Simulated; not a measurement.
A set of 12 reactions (substitution), with CCSD(T)/CBS values in kJ/mol:

```tsv
reaction	ΔE
`ClC[SiH2]Br` + `BO` → `BOC[SiH2]Br` + HCl	29.1
`C=C(N)B(C)O` + HI → `C=C(N)I` + `CBO`	57.5
`[CH3][AlH][CH2][SiH2]F` + `NBO` → `NBOC[SiH2]F` + `[CH3][AlH2]`	138.2
`Cc1cc(C)on1` + `[SiH3]SCS` → `CSCS[SiH3]` + `Cc1ccon1`	19.7
`C=C(C)C(=O)OC` + CH₃OH → `C=C(C)OC` + `COC=O`	30.1
`C[CH2][In]([NH2])[CH](C)C` + `[OH][Ge][F]` → `CC(C)[O][Ge][F]` + `C[CH2][InH][NH2]`	36.7
`CC[O][InH][Cl]` + `N[SiH2]C=O` → `CN[SiH2]C=O` + `C[O][InH][Cl]`	57.1
`CNCCN` + `C[O][Ge]([OH])([O]C)[O]C` → `C[O][Ge]([O]C)([O]C)[O]C` + `NCCN`	31.5
`N=[C](O)[AlH][F]` + NH₃ → `N=[C](N)[AlH][F]` + H₂O	-12.4
`CSS` + `[OH][Al]([SH])[SH]` → `C[O][Al]([SH])[SH]` + `SS`	62.7
`[SiH3]CC[SeH]` + CH₃OH → `COC[SeH]` + `C[SiH3]`	21.4
`CCC[TeH]` + `[OH][GeH3]` → `[GeH3][O]C[TeH]` + `CC`	55.5
```

Isolated molecules relaxed with PBE0-D4/def2-TZVP; ΔE leaves out vibrations. CCSD(T)/CBS is the MP2 limit (def2-TZVPP, def2-QZVPP) plus CCSD(T) − MP2 in def2-TZVPP, frozen cores. This one scheme is used for every species. DFT in def2-TZVPP. B3LYP here is the variant with VWN-RPA as its local correlation; programs differ in this. Elements past krypton have def2 core potentials. For Br, Ge, I, In, Se, Te outer-core shells are correlated without core-valence functions, which leaves a few kJ/mol of doubt a bond. Scalar relativity is left out up to krypton. One conformer a species, not always the lowest.

Problem. Give the mean, mean absolute and largest difference (level minus CCSD(T)/CBS, kJ/mol) for: PBE0-D4, B3LYP-D4, ωB97M-V, PBE0, B3LYP, HF/def2-TZVPP, MP2/def2-TZVPP, SCS-MP2/def2-TZVPP, CCSD/def2-TZVPP, CCSD(T)/def2-TZVPP, HF/def2-QZVPP, MP2/def2-QZVPP, HF/CBS(def2), CCSD/CBS(def2). (An estimate is asked.)

Solution. The calculation gave: 
```json
{"level": "PBE0-D4", "mean": "-2.0", "mean absolute": "3.6", "largest": "-9.9"}
{"level": "B3LYP-D4", "mean": "-5.9", "mean absolute": "7.0", "largest": "-15.6"}
{"level": "ωB97M-V", "mean": "-2.1", "mean absolute": "4.2", "largest": "-12.2"}
{"level": "PBE0", "mean": "-1.9", "mean absolute": "4.2", "largest": "-9.2"}
{"level": "B3LYP", "mean": "-5.5", "mean absolute": "7.4", "largest": "-13.8"}
{"level": "HF/def2-TZVPP", "mean": "-5.5", "mean absolute": "10.4", "largest": "-26.3"}
{"level": "MP2/def2-TZVPP", "mean": "1.9", "mean absolute": "2.9", "largest": "6.2"}
{"level": "SCS-MP2/def2-TZVPP", "mean": "-1.0", "mean absolute": "2.3", "largest": "-4.9"}
{"level": "CCSD/def2-TZVPP", "mean": "-1.1", "mean absolute": "4.1", "largest": "-7.7"}
{"level": "CCSD(T)/def2-TZVPP", "mean": "-1.1", "mean absolute": "3.4", "largest": "5.5"}
{"level": "HF/def2-QZVPP", "mean": "-5.7", "mean absolute": "10.4", "largest": "-26.1"}
{"level": "MP2/def2-QZVPP", "mean": "2.5", "mean absolute": "4.5", "largest": "8.9"}
{"level": "HF/CBS(def2)", "mean": "-5.8", "mean absolute": "10.4", "largest": "-26.0"}
{"level": "CCSD/CBS(def2)", "mean": "0.0", "mean absolute": "1.0", "largest": "-2.5"}
```

The largest T1 diagnostic in the set is 0.016, for `C[O][InH][Cl]` (customary mark 0.02).

CCSD(T)/CBS is a level of theory with its own doubt, and the functionals carry their triple-zeta basis error, so these figures describe this set and don't rank the functionals.

Wall times of runs on species here (2 to 21 atoms): PBE0-D4/def2-TZVPP single point (47 runs), 0.2 to 6 s each on 2 to 5 threads, plus one NVIDIA H100 GPU for 7 of the runs; B97M-V/def2-TZVPP single point (34 runs), 0.55 to 16 s each on 2 to 5 threads, plus one NVIDIA H100 GPU for 4 of the runs; wB97M-V/def2-TZVPP single point (47 runs), 0.55 to 21 s each on 2 to 5 threads, plus one NVIDIA H100 GPU for 7 of the runs; CCSD(T)/def2-QZVPP single point (11 runs), 0.95 s to 6.2 min each on 2 to 4 threads, plus one NVIDIA H100 GPU for one of the runs; PBE0-D4/def2-TZVP relaxation (47 runs), 0.65 s to 1.9 min each on 2 to 5 threads, plus one NVIDIA H100 GPU for 8 of the runs; PBE0-D4/def2-TZVP vibrational analysis (31 runs), 0.8 s to 3.5 min each on 2 to 4 threads, plus one NVIDIA H100 GPU for one of the runs. They ran on various AMD EPYC, Arm Neoverse and Intel Xeon processors (where recorded). Some hosts and some GPUs were shared, so the times are rough. The program was a development build.
